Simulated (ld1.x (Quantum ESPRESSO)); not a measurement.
## An odd input for ld1.x (Quantum ESPRESSO) 7.5 (astatine (At))

Command:

```bash
ld1.x < At.in > At.out
```

Input:

```
&input
   title='At', zed=85., rel=0, dft='PBE', iswitch=3,
   config='[Xe] 4f14 5d10 6s2 6p5 6d-2',
   nld=3, rlderiv=2.40, eminld=-3.0, emaxld=5.0, deld=0.02
 /
 &inputp
   pseudotype=3, zval=4.0, tm=.true., lloc=-1, rcloc=1.80,
   nlcc=.false.,
   file_pseudopw='At.UPF', file_wfcaegen='ae.wfc', file_wfcncgen='nc.wfc', file_beta='beta', file_chi='chi', file_wfcusgen='us.wfc'
 /
6
6S  1  0   2.00   0.00  1.75  2.20  0.0
6S  1  0   0.00  -0.50  1.75  2.20  0.0
6P  2  1   5.00   0.00  1.85  1.95  0.0
6P  2  1   0.00   2.25  1.85  1.95  0.0
6D  3  2  -2.00   0.40  1.90  2.05  0.0
6D  3  2  -2.00   2.95  1.90  2.05  0.0
 &test
   configts(1)='6s2 6p5'
 /
```

This is an input that runs to its end, with one change: valence charge typed as zval=4.0. The unchanged file is no sound one. Note: ghost states, extra bound levels that the all-electron valence spectrum of the same l lacks: s at -59.5 eV, p at -44.5 eV, d at -16.8 eV. A true bound ghost makes a file unfit for plane-wave use.

Problem. How does the run end?

Solution. The program refuses the input: "ld1_readin: supplied (  4.00) and calculated (  7.00) valence charge do not match".

```
Program LD1 v.7.5

 %%%%%%%%%%%%%%%%%%%%%%%%%%%%%%%%%%%%%%%%%%%%%%%%%%%%%%%%%%%%%%%%%%%%%%%%%%%%%%
     Error in routine ld1_readin (1):
     supplied (  4.00) and calculated (  7.00) valence charge do not match
 %%%%%%%%%%%%%%%%%%%%%%%%%%%%%%%%%%%%%%%%%%%%%%%%%%%%%%%%%%%%%%%%%%%%%%%%%%%%%%

     stopping ...
```
